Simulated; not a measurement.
Stepwise reaction of `Cl[Si]1(Cl)CC1` with hydrogen, as a gas-phase model of exchange steps in deposition or etching. ΔE in kJ/mol; ΔG adds harmonic PBE0-D4 terms to CCSD(T)/CBS, at 1 bar.

Calculated with an electronic-structure code (gas phase, PBE0-D4/def2-TZVP geometries, no zero-point term in ΔE). CCSD(T)/CBS is the MP2 limit (def2-TZVPP, def2-QZVPP) plus CCSD(T) − MP2 in def2-TZVPP, frozen cores. This one scheme is used for every species. DFT in def2-TZVPP. B3LYP here is the variant with VWN-RPA as its local correlation; programs differ in this.

```json
{"step": "1", "reaction": "`Cl[Si]1(Cl)CC1` + H₂ → `Cl[SiH]1CC1` + HCl", "PBE-D4": "72.6", "B3LYP-D4": "71.6", "ωB97M-V": "72.3", "CCSD(T)/CBS": "71.5", "ΔG(400 K)": "64.7"}
{"step": "2", "reaction": "`Cl[SiH]1CC1` + H₂ → `C1C[SiH2]1` + HCl", "PBE-D4": "72.5", "B3LYP-D4": "71.9", "ωB97M-V": "73.4", "CCSD(T)/CBS": "72.5", "ΔG(400 K)": "70.8"}
```

(1) By hand: ΔE of the 2 steps together at CCSD(T)/CBS.

## Answers

(1) (71.5) + (72.5) = 144.0 kJ/mol, or 72.0 kJ/mol a step.

In ΔE the steps differ by no more than 1.0 kJ/mol. All are uphill at CCSD(T)/CBS. ΔG lies between 64.7 and 70.8 kJ/mol a step. PBE-D4 differs from CCSD(T)/CBS by 0.0 to 1.1 kJ/mol a step. Only this route is followed, and other bonds may react first. Isolated molecules leave out the surface, adducts and barriers. Largest T1 diagnostic: 0.011.

Wall times of runs on species here (2 to 9 atoms): CCSD(T)/def2-QZVPP single point (2 runs), 0.15 to 0.95 s each on 2 threads; PBE0-D4/def2-TZVP vibrational analysis (5 runs), 0.15 s to 2.7 min each on 2 to 4 threads. They ran on Arm Neoverse V1 or Intel Xeon Platinum 8175M (where recorded). Some hosts were shared, so the times are rough. The program was a development build.
